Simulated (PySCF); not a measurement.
HNSi, SMILES [NH+]#[Si-]. Heavy atoms are numbered as in [NH+:2]#[Si-:3]. Hydrogens are named by the atom that carries them.

Coordinates come from a PBE0-D3(BJ)/def2-TZVPD optimisation.

Level of theory: r2SCAN/def2-TZVPD in PySCF.

Mulliken values depend strongly on the basis, most of all with diffuse functions as here. Atomic charges (e), one atom of each kind:

| atom | Mulliken | IAO | meta-Löwdin |
|---|---|---|---|
| H on N2 | 0.23 | [?] | 0.25 |
| N2 (NH) | -0.44 | [?] | -0.63 |
| Si3 | 0.21 | [?] | 0.38 |

Question: Fill in the missing entries. (The exact figures need the calculation; the answer reports its results.)

Answer: 
- H on N2, IAO: 0.29
- N2 (NH), IAO: -0.75
- Si3, IAO: 0.46
